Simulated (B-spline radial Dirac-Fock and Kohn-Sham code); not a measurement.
**Binding energies of Fr²⁵⁺**

System: the Fr²⁵⁺ ion, configuration [Kr] 4d10 4f14 5s2; nuclear rms radius 5.6951 fm (A = 223).

The run's input, task.json:

```json
{"items": [{
  "Z": 87,
  "q": 25,
  "cfg": [[1, 0, 2], [2, 0, 2], [2, 1, 6], [3, 0, 2], [3, 1, 6], [3, 2, 10], [4, 0, 2], [4, 1, 6], [4, 2, 10], [4, 3, 14], [5, 0, 2]],
  "A": 223,
  "rrms": 5.6951,
  "do": ["binding"]
}]}
```

Run with: `python xray_run.py task.json out`

Level of theory: multi-electron Dirac-Fock with separately optimised hole states, Breit and Lamb-shift corrections added in first order; an atomic code on a B-spline grid. Correlation and solid-state effects are left out. Energies are counted from the vacuum level.

All terms are in eV, carry their sign (relaxation lowers the binding energy) and add up to the binding energy; ⟨r⟩ is the mean radius of the orbital in the initial state.

| subshell | −ε (Koopmans) | relaxation | Breit | QED | binding energy | ⟨r⟩ (bohr) |
| --- | --- | --- | --- | --- | --- | --- |
| K | 102503.6 | -85.54 | -395.06 | -210.15 | 101812.9 | 0.015 |
| L1 | 19443.2 | -46.50 | -47.76 | -33.58 | 19315.4 | 0.061 |
| L2 | 18710.3 | -51.75 | -78.93 | -1.79 | 18577.9 | 0.050 |
| L3 | 15795.2 | -46.84 | -44.02 | -4.11 | ? | 0.060 |
| M1 | 5349.2 | -21.68 | -9.47 | -7.92 | 5310.2 | 0.159 |
| M2 | 5018.3 | -23.04 | -15.91 | -0.65 | 4978.6 | 0.150 |
| M3 | 4347.7 | -20.44 | -8.35 | -1.09 | 4317.8 | 0.168 |
| M4 | 3820.2 | -23.66 | -7.20 | 0.56 | 3789.9 | 0.145 |
| M5 | 3681.4 | -22.77 | -4.81 | 0.20 | 3654.0 | 0.150 |
| N1 | 1799.6 | -5.22 | -2.37 | -2.08 | 1789.9 | 0.348 |
| N2 | 1650.9 | -5.36 | -3.89 | -0.14 | 1641.6 | 0.348 |
| N3 | 1476.8 | -4.26 | -1.90 | -0.26 | 1470.3 | 0.380 |
| N4 | 1238.5 | -4.48 | -1.41 | 0.15 | 1232.7 | 0.378 |
| N5 | 1205.4 | -4.14 | -0.84 | 0.07 | 1200.5 | 0.388 |
| N6 | 893.4 | -4.70 | -0.26 | 0.13 | 888.6 | 0.378 |
| N7 | 885.2 | -4.52 | -0.01 | 0.10 | 880.8 | 0.383 |
| O1 | 790.9 | -0.48 | -0.72 | -0.60 | 789.1 | 0.690 |

Problem. Which binding energy belongs in the row of L3?

Solution. 15700.3 eV, the sum of the terms in that row (to rounding).

For the deepest level, K (1s), the Breit terms make up -0.388 % of the binding energy, QED -0.206 % and orbital relaxation -0.084 %.

Spin-orbit splittings: 2p 2877.6 eV, 3p 660.8 eV, 3d 135.9 eV, 4p 171.2 eV, 4d 32.23 eV, 4f 7.76 eV.

Going to the tabulated ground configuration of the next ion removes an electron from O1 (5s), computed at 789.1 eV. NIST lists 810 ± 40 eV as the ionisation energy of this species (theoretical), +20.91 eV from the computed value, within the stated uncertainty.
